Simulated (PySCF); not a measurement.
CH2N, charge -1, singlet, geometry from GFN2-xTB (a state made from the parent by changing its charge); PySCF with CISD/pcseg-1.

Input for PySCF:
```python
from pyscf import gto, scf, ci

mol = gto.Mole()
mol.atom = '''
    C    -0.45183681    0.10092825    0.01790786
    N     0.72065463   -0.16097496   -0.02856204
    H    -1.37137547   -0.66351356    0.09251009
    H    -0.96218607    1.18476876   -0.00002295
'''
mol.basis = 'pcseg-1'
mol.charge = -1
mol.verbose = 4
mol.build()

mf = scf.RHF(mol)
mf.kernel()

myci = ci.CISD(mf)
myci.kernel()
print('E(CISD) = %.10f' % myci.e_tot)
```

Q: What does PySCF print? Leave out banner, timings and long lists.

A: 
```
PySCF version 2.14.0

[INPUT] verbose = 4
[INPUT] num. atoms = 4
[INPUT] num. electrons = 16
[INPUT] charge = -1
[INPUT] spin (= nelec alpha-beta = 2S) = 0
[INPUT] symmetry False subgroup None
[INPUT] Mole.unit = angstrom
[INPUT] Symbol           X                Y                Z      unit          X                Y                Z       unit  Magmom
[INPUT]  1 C     -0.451836810000   0.100928250000   0.017907860000 AA   -0.853847823897   0.190726750732   0.033840950877 Bohr   0.0
[INPUT]  2 N      0.720654630000  -0.160974960000  -0.028562040000 AA    1.361839881100  -0.304198587313  -0.053974433159 Bohr   0.0
[INPUT]  3 H     -1.371375470000  -0.663513560000   0.092510090000 AA   -2.591524052247  -1.253858908335   0.174818733859 Bohr   0.0
[INPUT]  4 H     -0.962186070000   1.184768760000  -0.000022950000 AA   -1.818268153172   2.238888477341  -0.000043369215 Bohr   0.0

nuclear repulsion = 27.5031872429258
number of shells = 10
number of NR pGTOs = 64
number of NR cGTOs = 38
basis = pcseg-1
ecp = {}

******** <class 'pyscf.scf.hf.RHF'> ********
method = RHF
initial guess = minao
damping factor = 0
level_shift factor = 0
DIIS = <class 'pyscf.scf.diis.CDIIS'>
diis_start_cycle = 1
diis_space = 8
diis_damp = 0
SCF conv_tol = 1e-09
SCF conv_tol_grad = None
SCF max_cycles = 50
direct_scf = True
direct_scf_tol = 1e-13
Set gradient conv threshold to 3.16228e-05
Initial guess from minao.
init E= -93.3235317861639
  HOMO = -0.165112054061949  LUMO = 0.0650985329393565  gap/eV = 6.26435
cycle= 1 E= -93.2695712499401  delta_E= 0.054  |g|= 0.532  |ddm|= 1.97
  HOMO = 0.0605385411780288  LUMO = 0.346931946779701  gap/eV = 7.79316
cycle= 2 E= -93.3073809989524  delta_E= -0.0378  |g|= 0.442  |ddm|= 1.22
  HOMO = -0.0210416177481387  LUMO = 0.37105027378626  gap/eV = 10.66936
cycle= 3 E= -93.3500598291308  delta_E= -0.0427  |g|= 0.0449  |ddm|= 0.49
  HOMO = -0.0341444460743041  LUMO = 0.372378431363904  gap/eV = 11.06205
cycle= 4 E= -93.3517593309339  delta_E= -0.0017  |g|= 0.0197  |ddm|= 0.104
  HOMO = -0.0336293969087631  LUMO = 0.374336368287758  gap/eV = 11.10131
cycle= 5 E= -93.3520558266475  delta_E= -0.000296  |g|= 0.00887  |ddm|= 0.0456
  HOMO = -0.0363329053633823  LUMO = 0.374494675153579  gap/eV = 11.17919
cycle= 6 E= -93.3521440941884  delta_E= -8.83e-05  |g|= 0.00285  |ddm|= 0.0414
  HOMO = -0.0366949507317047  LUMO = 0.374855296940855  gap/eV = 11.19885
cycle= 7 E= -93.3521517319371  delta_E= -7.64e-06  |g|= 0.000524  |ddm|= 0.0151
  HOMO = -0.0368032005130416  LUMO = 0.374920009895152  gap/eV = 11.20356
cycle= 8 E= -93.3521520673389  delta_E= -3.35e-07  |g|= 0.000138  |ddm|= 0.00372
  HOMO = -0.0368160325837517  LUMO = 0.374917599459915  gap/eV = 11.20384
cycle= 9 E= -93.3521520795901  delta_E= -1.23e-08  |g|= 1.85e-05  |ddm|= 0.000676
  HOMO = -0.0368153636986746  LUMO = 0.374919185592962  gap/eV = 11.20387
cycle= 10 E= -93.3521520797576  delta_E= -1.68e-10  |g|= 2e-06  |ddm|= 7.54e-05
  HOMO = -0.0368152999708924  LUMO = 0.374919297478033  gap/eV = 11.20387
Extra cycle  E= -93.3521520797599  delta_E= -2.3e-12  |g|= 6.46e-07  |ddm|= 6.2e-06
converged SCF energy = -93.3521520797599

******** <class 'pyscf.ci.cisd.RCISD'> ********
CISD nocc = 8, nmo = 38
max_cycle = 50
direct = 0
conv_tol = 1e-09
max_cycle = 50
max_space = 12
lindep = 0
nroots = 1
Init t2, MP2 energy = -0.309419327138088
RCISD converged
E(RCISD) = -93.65141012958451  E_corr = -0.2992580498245885
E(CISD) = -93.6514101296
```
